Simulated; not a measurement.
# Nudged elastic band run: BF₂H₃O

Input:

```yaml
crystal:
  periodic: [false, false, false]
  atoms:
    - { symbol: B, position_ang: [-0.045307, -0.439117, 0.153112] }
    - { symbol: O, position_ang: [-0.026709, -0.672013, 1.479577] }
    - { symbol: H, position_ang: [-0.913369, -0.643783, 1.857774] }
    - { symbol: F, position_ang: [1.094016, -0.440587, -0.52737] }
    - { symbol: F, position_ang: [-1.180472, -0.212711, -0.515693] }
    - { symbol: H, position_ang: [0.035162, 2.534089, 0.626426] }
    - { symbol: H, position_ang: [0.248379, 2.154922, 1.251775] }
basis:
  gaussian: { orbitals: cc-pVDZ }
hamiltonian:
  xc: pbe0
  dispersion: d4
neb:
  order_check: false
  images: 7
  f_tol: 0.5
  max_iterations: 60
  final_atoms:
    - { symbol: B, position_ang: [0.12674605, 0.5511338, -0.05210045] }
    - { symbol: O, position_ang: [-0.2255339, 0.40341661, 1.68079485] }
    - { symbol: H, position_ang: [0.10740938, -0.48527576, 1.88783927] }
    - { symbol: F, position_ang: [0.80992799, -0.6254369, -0.22921331] }
    - { symbol: F, position_ang: [-1.1582729, 0.53099162, -0.53285127] }
    - { symbol: H, position_ang: [0.7445642, 1.58466675, -0.12495487] }
    - { symbol: H, position_ang: [-1.19314082, 0.32130388, 1.69608678] }
  initial_path:
    images:
      - { positions_ang: [[-0.045307, -0.439117, 0.153112], [-0.026709, -0.672013, 1.479577], [-0.913369, -0.643783, 1.857774], [1.094016, -0.440587, -0.52737], [-1.180472, -0.212711, -0.515693], [0.035162, 2.534089, 0.626426], [0.248379, 2.154922, 1.251775]] }
      - { positions_ang: [[-0.03405604, -0.33092543, 0.1156678], [-0.01904175, -0.50076807, 1.55048876], [-0.91094746, -0.54984351, 1.91973758], [1.10580877, -0.33279874, -0.56038695], [-1.17160171, -0.16397215, -0.55022185], [0.04198531, 2.25340535, 0.58418235], [0.19955288, 1.90570255, 1.26613331]] }
      - { positions_ang: [[-0.02280509, -0.22273387, 0.07822361], [-0.0113745, -0.32952315, 1.62140052], [-0.90852593, -0.45590403, 1.98170116], [1.11760155, -0.22501048, -0.5934039], [-1.16273141, -0.1152333, -0.5847507], [0.04880863, 1.97272171, 0.5419387], [0.15072676, 1.65648311, 1.28049161]] }
      - { positions_ang: [[-0.01155413, -0.1145423, 0.04077941], [-0.00370725, -0.15827822, 1.69231227], [-0.90610439, -0.36196454, 2.04366474], [1.12939432, -0.11722222, -0.62642085], [-1.15386112, -0.06649444, -0.61927955], [0.05563194, 1.69203806, 0.49969506], [0.10190063, 1.40726366, 1.29484992]] }
      - { positions_ang: [[-0.00030318, -0.00635073, 0.00333521], [0.00396, 0.01296671, 1.76322403], [-0.90368286, -0.26802506, 2.10562832], [1.1411871, -0.00943396, -0.6594378], [-1.14499083, -0.01775559, -0.65380839], [0.06245525, 1.41135442, 0.45745141], [0.05307451, 1.15804421, 1.30920822]] }
      - { positions_ang: [[0.03145913, 0.1330204, -0.0105237], [-0.05341348, 0.11057918, 1.74261674], [-0.6509098, -0.32233773, 2.05118106], [1.05837232, -0.16343469, -0.55188168], [-1.14831135, 0.11943121, -0.62356911], [0.23298249, 1.4546825, 0.31184984], [-0.25847932, 0.94885913, 1.40592786]] }
      - { positions_ang: [[0.06322144, 0.27239153, -0.02438262], [-0.11078695, 0.20819166, 1.72200944], [-0.39813674, -0.37665041, 1.9967338], [0.97555754, -0.31743543, -0.44432556], [-1.15163186, 0.25661801, -0.59332983], [0.40350973, 1.49801058, 0.16624827], [-0.57003315, 0.73967405, 1.5026475]] }
      - { positions_ang: [[0.09498374, 0.41176267, -0.03824153], [-0.16816043, 0.30580414, 1.70140215], [-0.14536368, -0.43096308, 1.94228654], [0.89274277, -0.47143617, -0.33676944], [-1.15495238, 0.39380482, -0.56309055], [0.57403696, 1.54133867, 0.0206467], [-0.88158699, 0.53048896, 1.59936714]] }
      - { positions_ang: [[0.12674605, 0.5511338, -0.05210045], [-0.2255339, 0.40341661, 1.68079485], [0.10740938, -0.48527576, 1.88783927], [0.80992799, -0.6254369, -0.22921331], [-1.1582729, 0.53099162, -0.53285127], [0.7445642, 1.58466675, -0.12495487], [-1.19314082, 0.32130388, 1.69608678]] }
```

Run as:

```bash
$ dft run input.yaml --threads 1 --pin off --max-ram 2048MiB --backend cpu --events-out ev --progress --plain --runs-dir out
```

Output, in part (warnings, iteration lines, the closing report on the highest movable image, with atoms numbered from 0):

```
NEB end point (image 0): max|allowed force component| = 1.951e-2 eV/Å (the criterion of neb.relax_end_points is 1.000e-1)
NEB end point (image 8): max|allowed force component| = 9.039e-3 eV/Å (the criterion of neb.relax_end_points is 1.000e-1)
NEB iter   1: max|band force component| = 3.129e1 eV/Å  barrier→ = 8.5996 eV  barrier← = 7.9302 eV  Δτ_max = 0.1970 Å  (221 SCF iters)
NEB iter   2: max|band force component| = 3.243e0 eV/Å  barrier→ = 2.0317 eV  barrier← = 1.3624 eV  Δτ_max = 0.2000 Å  (227 SCF iters)
NEB iter   3: max|band force component| = 3.886e0 eV/Å  barrier→ = 1.9194 eV  barrier← = 1.2501 eV  Δτ_max = 0.1020 Å  (205 SCF iters)
NEB iter   4: max|band force component| = 1.482e0 eV/Å  barrier→ = 1.8493 eV  barrier← = 1.1800 eV  Δτ_max = 0.1742 Å  (194 SCF iters)
NEB iter   5: max|band force component| = 1.451e0 eV/Å  barrier→ = 1.4952 eV  barrier← = 0.8258 eV  Δτ_max = 0.0820 Å  (205 SCF iters)
NEB iter   6: max|band force component| = 1.887e0 eV/Å  barrier→ = 1.5013 eV  barrier← = 0.8320 eV  Δτ_max = 0.0412 Å  (199 SCF iters)
NEB iter   7: max|band force component| = 8.238e-1 eV/Å  barrier→ = 1.5090 eV  barrier← = 0.8396 eV  Δτ_max = 0.0760 Å  (202 SCF iters)
NEB iter   8: max|band force component| = 7.255e-1 eV/Å  barrier→ = 1.5758 eV  barrier← = 0.9065 eV  Δτ_max = 0.0820 Å  (198 SCF iters)
NEB iter   9: max|band force component| = 1.081e0 eV/Å  barrier→ = 1.6228 eV  barrier← = 0.9535 eV  CI = image 3  Δτ_max = 0.0832 Å  (189 SCF iters)
NEB iter  10: max|band force component| = 8.792e-1 eV/Å  barrier→ = 1.7402 eV  barrier← = 1.0709 eV  CI = image 3  Δτ_max = 0.0662 Å  (180 SCF iters)
NEB iter  11: max|band force component| = 2.743e-1 eV/Å  barrier→ = 1.7836 eV  barrier← = 1.1143 eV  CI = image 3  Δτ_max = 0.0000 Å  (369 SCF iters)
Total energy: -8200.10939091 eV, -301.3484618821 hartree
Atom 0 at     0.021445     0.240853     0.133001 Å, force    -0.119114    -0.245841    -0.252630 eV/Å
Atom 1 at     0.026079    -0.099874     1.637865 Å, force    -0.033876     0.256298    -0.047901 eV/Å
Atom 2 at    -0.872839    -0.366631     1.886006 Å, force    -0.013550    -0.033654    -0.000265 eV/Å
Atom 3 at     1.136616    -0.162226    -0.503542 Å, force     0.034900     0.034859     0.082395 eV/Å
Atom 4 at    -1.175624    -0.019713    -0.452821 Å, force    -0.040353    -0.099981     0.051313 eV/Å
Atom 5 at     0.073043     1.580508     0.337278 Å, force     0.089129     0.274850     0.188412 eV/Å
Atom 6 at     0.002981     1.107884     1.287813 Å, force     0.082863    -0.186530    -0.021325 eV/Å
Dipole moment:    -0.296682     0.202536     0.514529 e Å
```

The run converged. The threshold of 0.5 eV/Å is loose, so the images may lie well off the minimum-energy path. Neighbouring images differ by up to 1.3 eV, so the band resolves the path poorly. The order of the stationary point at the top wasn't checked. The orbitals stay closed-shell, which can raise the energy where a bond breaks towards radicals; this wasn't checked here.

Final band (atoms are numbered from 1 in the order of the input):

```tsv
image	path coordinate (Å)	energy (kcal/mol)	H6–H7 (Å)	B1–H6 (Å)	O2–H7 (Å)
0	0.00	0.0	0.76	3.01	2.85
1	0.64	1.0	0.76	2.44	2.47
2	1.27	11.0	0.78	1.89	1.89
3	1.91	41.1	1.06	1.36	1.26
4	2.50	21.4	1.74	1.22	0.97
5	3.08	16.8	2.35	1.21	0.97
6	3.67	16.6	2.51	1.21	0.97
7	4.26	16.0	2.76	1.21	0.97
8	4.85	15.4	2.94	1.21	0.97
```

Time of the run: 2.3 min on 1 thread of Arm Neoverse V2, with other jobs on the host, peak memory 0.13 GiB.
